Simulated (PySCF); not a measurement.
From one molecule to another.

First species: C₈H₁₁P.
Atom-mapped SMILES: `[CH:1]#[C:2][CH2:3][P@@:4]1(=[CH2:5])[CH:6]=[C:7]1[CH2:8][CH3:9]` (hydrogens: H10 on C1; H11, H12 on C3; H13, H14 on C5; H15 on C6; H16, H17 on C8; H18, H19, H20 on C9)

Second species: C₈H₁₁P.
SMILES: `C(=PC1=CCCC1)=CC`

Levels: wB97X-D/def2-SVPD for HOMO energy, LUMO energy, HOMO–LUMO gap and static isotropic polarisability; TDDFT wB97X-D/def2-SVPD for lowest singlet excitation; TDA wB97X-D/def2-SVPD for lowest triplet excitation (Tamm–Dancoff); ΔSCF wB97X-D/def2-SVPD for vertical ionisation energy. Geometries: PBE0-D3(BJ)/def2-SVP. Each species is one conformer at its optimised geometry, gas phase, non-relativistic unless stated. Electronic properties by PySCF.

The conformers computed, where there is a choice (atom-mapped SMILES and torsion angles):
- `[CH:1]#[C:2][CH2:3][P@@:4]1(=[CH2:5])[CH:6]=[C:7]1[CH2:8][CH3:9]`: C2–C3–P4–C5 164°, C6–C7–C8–C9 3°

The conformers of `CC=C=PC1=CCCC1` aren't listed.

| property | column X | column Y |
| --- | --- | --- |
| HOMO energy | -6.86 eV | -8.10 eV |
| LUMO energy | 1.47 eV | 0.36 eV |
| HOMO–LUMO gap | 8.33 eV | 8.46 eV |
| lowest singlet excitation | 3.86 eV | 4.26 eV |
| lowest triplet excitation (Tamm–Dancoff) | 3.54 eV | 2.78 eV |
| static isotropic polarisability | 118.6 au | 130.2 au |
| vertical ionisation energy | 6.83 eV | 8.06 eV |

Problem. Which column belongs to which species?

Solution. Column X is the first species and column Y the second. The first has 20 atoms and 74 electrons, the second 20 and 74.

Problem. How does each property change from the first species to the second?

Solution. HOMO energy -1.24 eV; LUMO energy -1.11 eV; HOMO–LUMO gap +0.13 eV; lowest singlet excitation +0.40 eV; lowest triplet excitation (Tamm–Dancoff) -0.76 eV; static isotropic polarisability +11.6 au; vertical ionisation energy +1.23 eV.

On the first: S1 lies 4.47 eV below the HOMO–LUMO gap; its leading configuration is HOMO→LUMO, weight 0.94. No computed singlet falls in the visible range (750 to 380 nm, 1.65 to 3.26 eV); S1 lies 0.60 eV above its blue end.

On the second: The principal polarisabilities are 86.6, 108.7 and 195.2 au; their mean is the isotropic value. S1 lies 4.20 eV below the HOMO–LUMO gap; its leading configuration is HOMO−1→LUMO, weight 0.96.

Of two timed runs behind this (TDDFT wB97X-D/def2-SVPD; inputs of 20 atoms), the shorter needed 2.1 min of wall time and the longer 4.2 min, on one thread of Arm Neoverse V1 or Arm Neoverse V2. The hosts were shared, so the times are rough.
